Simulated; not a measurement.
Starting geometry of a relaxation: BFCl, start shape: linear.

```xyz
3

B      0.0000     0.0000     0.1514
F      0.0000     0.0000     1.5745
Cl     0.0000     0.0000    -1.7259
```
Charge 0, spin multiplicity 2.

Method: PBE/def2-TZVP, unrestricted.

After 6 energy evaluations the energy has fallen by 5.16 kcal/mol and the intended bonds are there, in a shape that is linear. The end point (C∞v): saddle of order 2, 1105i, 1105i cm⁻¹. The lowest imaginary mode moves mainly B1. The symmetry of the start probably held the run here.
Pushed off the saddle, the structure relaxes by a further 42.1 kcal/mol and now the bonds are those of the previous point, in a shape that is bent, 123° (now against before: B–Cl 1.75 against 1.96 Å; sorted bond angles differing by up to 57°, perhaps another electronic state). The end point (Cs): minimum.

Final distances B1–F2 1.314 Å, B1–Cl3 1.747 Å; angles at B1 123°.

At the end point <S²> = 0.75. Bonds are judged by distance (1.2 times the sum of covalent radii, 1.32 for bridging hydrogen, 1.5 where pieces are held stiffly; atoms across a flat four-ring of two O, N, S or halogen bridges, and doubly bridged s-block atoms, are not joined).
